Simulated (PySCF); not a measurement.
**Telling isomers of C₇H₅F₂N apart by NMR**

Single conformer, averaged over atoms made equivalent by symmetry, fast rotation or ring inversion, non-relativistic, in vacuum. Coordinates at the GFN2-xTB level; shielding tensors at PBE0/pcSseg-1 (GIAO); PySCF 2.14.0 with density-fitted response routines.

Shifts are taken against calculated references (same method and geometry level): TMS for ¹H (31.72 ppm), ¹³C (186.93 ppm). Splittings of carbon signals by F and P are missing where no couplings were computed. Where no couplings were computed, multiplicities follow the n + 1 count of equivalent neighbours, and m marks all less simple cases (inequivalent or close neighbours, rings, F or P nearby). Shifts are as computed. Against solution values, carbons near 30 ppm lie about +3 ppm off and those near 130 ppm about +5 ppm. Of 1211 compounds with measured shifts, 218 miss one by over three times the rms of a fit or turn the order of signals round; such compounds aren't used in these exercises.

(1) Tabulate the signals of `C#C[C@@H]1[C@H](C#N)[C@H]1C(F)F`, `C#Cc1c(F)c(F)cn1C`, `C=Nc1cccc(F)c1F` and their relative energies.

(2) What is the quickest way to tell C#C[C@@H]1[C@H](C#N)[C@H]1C(F)F from C=Nc1cccc(F)c1F?

(3) What is the quickest way to tell C#C[C@@H]1[C@H](C#N)[C@H]1C(F)F from C#Cc1c(F)c(F)cn1C?

(4) What is the quickest way to tell C#Cc1c(F)c(F)cn1C from C=Nc1cccc(F)c1F?

## Answers

(1) 
| SMILES | carbon types | δC | δH | E rel. (kcal/mol) |
| --- | --- | --- | --- | --- |
| C#C[C@@H]1[C@H](C#N)[C@H]1C(F)F | 2×C 5×CH | 122.1, 118.5, 83.5, 78.7, 35.4, 14.7, 9.1 | 6.52 (m, 1H), 1.99 (m, 1H), 1.97 (m, 1H), 1.73 (m, 1H), 1.64 (d, 1H) | 46.0 |
| C#Cc1c(F)c(F)cn1C | 4×C 2×CH 1×CH3 | 153.9, 146.9, 110.3, 103.4, 96.4, 76.3, 36.3 | 6.23 (m, 1H), 3.66 (s, 3H), 3.34 (s, 1H) | 38.2 |
| C=Nc1cccc(F)c1F | 3×C 3×CH 1×CH2 | 162.6, 161.3, 147.3, 147.3, 129.0, 125.8, 118.6 | 7.92 (m, 1H), 7.81 (m, 1H), 7.36 (m, 1H), 7.17 (m, 1H), 7.15 (m, 1H) | 0.0 |

Energies are electronic energies at PBE0/pcSseg-1 on these geometries, without zero-point or thermal terms, each for the one conformer computed, which needn't be the lowest.

(2) Both give the same number of carbon signals, but DEPT or the intensities differ. The first has an alkyne carbon (C) at 83.5 ppm, the second a C=N carbon (CH2) at 162.6 ppm. Their most deshielded carbons lie at 122.1 and 162.6 ppm. In the proton spectra the most deshielded non-exchanging signals are 6.52 (m, 1H) and 7.92 (m, 1H).

(3) Both give the same number of carbon signals, but DEPT or the intensities differ. The first has a three-membered-ring carbon (CH) at 35.4 ppm, the second a methyl carbon bonded to N (CH3) at 36.3 ppm. Their most deshielded carbons lie at 122.1 and 153.9 ppm.

(4) Both give the same number of carbon signals, but DEPT or the intensities differ. The first has an alkyne carbon (C) at 76.3 ppm, the second a C=N carbon (CH2) at 162.6 ppm. Their most deshielded carbons lie at 153.9 and 162.6 ppm. In the proton spectra the most deshielded non-exchanging signals are 6.23 (m, 1H) and 7.92 (m, 1H).

Run times: 3 timed runs behind this (PBE0/pcSseg-1 NMR shielding; inputs of 15 atoms) took 26 s to 2 min of wall time each, on one thread (processor not recorded).
